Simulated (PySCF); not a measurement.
Compound: C6H7F3NP.
Z-matrix (Å and degrees, PBE0-D3(BJ)/def2-SVP geometry), rows numbered from 1:
```
C 
P   1  1.8342
N   2  1.7351  1  102.61
C   3  1.3841  2  121.42  1   136.41
C   4  1.3713  3  108.58  2  -179.50
C   5  1.4261  4  107.13  3    -0.11
C   6  1.3722  5  107.59  4     0.06
C   2  1.8912  1   96.85  3  -101.05
F   8  1.3394  2  108.11  1   -73.90
F   8  1.3392  2  114.75  1    45.37
F   8  1.3281  2  110.78  1   167.49
H   1  1.0992  2  108.59  3   -74.90
H   1  1.1007  2  107.61  3   168.04
H   1  1.0985  2  113.46  3    47.33
H   4  1.0882  3  120.23  2     0.29
H   5  1.0882  4  125.87  3   179.83
H   6  1.0886  5  126.85  4  -179.58
H   7  1.0865  3  121.23  2    -1.95
```

Level: PBE0/pcSseg-1 in PySCF, non-relativistic, on one gas-phase PBE0-D3(BJ)/def2-SVP geometry that isn't relaxed in the solvent. The solvent is an IEF-PCM continuum (Bondi radii, 1.10 Å for H, scaled by 1.2). Only the electrostatic response of the medium enters.

```json
{"run": "gas", "E − E(gas) (kJ/mol)": "0.00", "HOMO (eV)": "-6.48", "HOMO–LUMO gap (eV)": "6.44", "dipole (D)": "2.09"}
{"run": "P", "E − E(gas) (kJ/mol)": "-18.55", "HOMO (eV)": "-6.50", "HOMO–LUMO gap (eV)": "6.57", "dipole (D)": "2.65"}
{"run": "Q", "E − E(gas) (kJ/mol)": "-9.49", "HOMO (eV)": "-6.47", "HOMO–LUMO gap (eV)": "6.51", "dipole (D)": "2.37"}
```

**Question.** The runs were made in benzene and dichloromethane. Which run belongs to which solvent?

**Answer.** P = dichloromethane, Q = benzene. The dielectric constants are 2.271 (benzene), 8.93 (dichloromethane), and the energy falls further as ε rises. In this model the ground state sees the solvent through ε alone.

**Question.** How constant is the ratio of the lowering to (ε − 1)/(2ε + 1)?

**Answer.** 
```tsv
solvent	(ε − 1)/(2ε + 1)	E − E(gas) (kJ/mol)	ratio (kJ/mol)	polarisation term (kJ/mol)
benzene	0.229	-9.49	-41.4	-9.96
dichloromethane	0.420	-18.55	-44.1	-20.43
```

The ratio changes by +6.6 % in size from benzene to dichloromethane. The polarisation term is half the interaction of the solute with the induced surface charges.

Run times: 3 timed runs behind this (PBE0/pcSseg-1 NMR shielding; inputs of 18 atoms) took 2 to 2.8 min of wall time each, on one thread of Intel Xeon at 2.5 GHz. The hosts were shared, so the times are rough.
